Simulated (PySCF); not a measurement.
All values below come from PySCF with PBE-D3(BJ)/def2-TZVP // TPSS-D3(BJ)/def2-SVP. All species are isolated molecules in the gas phase. 

Reference species: [Hf(CH3)4] (neutral, multiplicity 1).

```yaml
charge on the central atom (Mulliken): 1.22 e
HOMO–LUMO gap: 4.68 eV
```

Changed species: [Zr(CH3)4] (M = Zr; the reference has M = Hf).

Give the shifts of the charge on the central atom (Mulliken) and HOMO–LUMO gap.

the charge on the central atom (Mulliken) increases by 0.18 e, to 1.40 e; the HOMO–LUMO gap drops by 0.40 eV, to 4.28 eV.
